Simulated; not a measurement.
Values are calculated unless marked as measured or tabulated.
Ionisation ladder of terbium, from Tb I to Tb XXII. Each ion is in the ground configuration listed by NIST, and IE = E(next ion) - E(this ion). Level of theory: scalar-relativistic Kohn-Sham, PBEsol, spin-polarised, spherical densities, finite nucleus; open shells are filled with parallel spins first (spin-orbit coupling, left out, can overturn this in heavy ions); Fermi nuclear charge, rms radius 5.06 fm (a radial shooting solver on a logarithmic mesh with Libxc functionals).

| species | configuration | IE, Delta-SCF (eV) | <r> HOMO (bohr) | IE, NIST (eV) | kind | error (eV) |
|---|---|---|---|---|---|---|
| Tb I | [Xe] 4f9 6s2 | 5.838 | 0.971 | 5.864 | exp. | -0.026 |
| Tb II | [Xe] 4f9 6s1 | 11.727 | 0.938 | 11.51 | semi-emp. | +0.214 |
| Tb III | [Xe] 4f9 | 22.828 | 0.927 | 21.82 | semi-emp. | +1.008 |
| Tb IV | [Xe] 4f8 | 40.911 | 0.850 | 39.33 | semi-emp. | +1.581 |
| Tb V | [Xe] 4f7 | 73.953 | 0.773 | - |  | - |
| Tb VI | [Kr] 4d10 4f7 5s2 5p5 | 100.85 | 0.763 | 90 | theory | +10.8 |
| Tb VII | [Kr] 4d10 4f8 5s2 5p3 | 89.998 | 0.782 | 108 | theory | -18.002 |
| Tb VIII | [Kr] 4d10 4f7 5s2 5p3 | 124.71 | 0.745 | 125 | theory | -0.3 |
| Tb IX | [Kr] 4d10 4f7 5s2 5p2 | 140.64 | 0.734 | 143 | theory | -2.4 |
| Tb X | [Kr] 4d10 4f6 5s2 5p2 | 160.45 | 1.29 | 168 | theory | -7.5 |
| Tb XI | [Kr] 4d10 4f6 5s2 5p1 | 177.29 | 1.26 | 186 | theory | -8.7 |
| Tb XII | [Kr] 4d10 4f6 5s2 | 209.00 | 0.689 | 216 | theory | -7.0 |
| Tb XIII | [Kr] 4d10 4f5 5s2 | 239.16 | 0.667 | 250 | theory | -10.8 |
| Tb XIV | [Kr] 4d10 4f4 5s2 | 274.49 | 0.647 | 273 | theory | +1.5 |
| Tb XV | [Kr] 4d10 4f5 | 286.85 | 0.651 | 294 | theory | -7.2 |
| Tb XVI | [Kr] 4d10 4f4 | 319.83 | 0.633 | 325 | theory | -5.2 |
| Tb XVII | [Kr] 4d10 4f3 | 354.08 | 0.617 | 358 | theory | -3.9 |
| Tb XVIII | [Kr] 4d10 4f2 | 389.54 | 0.602 | 393 | theory | -3.5 |
| Tb XIX | [Kr] 4d10 4f1 | 426.18 | 0.588 | 427 | theory | -0.4 |
| Tb XX | [Kr] 4d10 | 617.00 | 0.566 | 613 | theory | +4.0 |
| Tb XXI | [Kr] 4d9 | 655.39 | 0.560 | 651 | theory | +4.4 |
| Tb XXII | [Kr] 4d8 | 694.28 | 0.554 | 690 | theory | +4.3 |

Reference values: NIST Atomic Spectra Database (exp. = measured, semi-emp. = semi-empirical, theory = theoretical value adopted there). Errors are taken from the NIST values before rounding. The ionisation energy per charge of the ion left behind rises most, in proportion, at Tb V ([Xe] 4f7), from 10.228 to 14.791 eV. Against the entries that are not theoretical the mean signed error is +2.5 % and the largest +4.6 %. Open shells are spherical and high-spin; term and fine-structure splittings are not resolved. Spin-orbit splitting is averaged out at the scalar-relativistic level. Where the value falls from one ion to the next, the NIST configurations are not the lowest of this model. No tabulated value is given for the 4+ ions of Nd, Pm and Eu to Yb, where it belongs to another shell than the one emptied here.

Run times: 23 timed runs behind this needed 0.18 to 0.3 s of wall time each (median 0.24 s), on one thread (processor not recorded).
